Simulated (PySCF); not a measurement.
**Electron correlation in Po⁺ (polonium, charge +1)**

[Xe] 4f14 5d10 6s1 6p3 7s1, high-spin 6S determinant (an excited configuration). Calculation: PySCF 2.14, in aug-cc-pwCVTZ-DK3 (11s10p8d5f1g, 125 functions); scalar relativity by spin-free X2C-1e. Frozen: [Xe] 4f14 5d10; 5 electrons correlated.

```
  level  correlation energy (mhartree)
   CCSD                         -30.53
    (T)                          -0.57
CCSD(T)                         -31.10
```

Diagnostics: T1 = 0.0075, D1 = 0.0230, largest double amplitude 0.023.

Spin-orbit coupling is strong in this species (close to jj coupling), so the high-spin LS determinant is a model state, not a physical level. The outer electron is Rydberg-like, and this basis confines it to a smaller radius and binds it less than a complete one would.

Cost of the coupled-cluster step: about 8 core-seconds, for 5 correlated electrons.

Spin-orbit coupling is strong in this species, so the high-spin LS determinant is a model state.
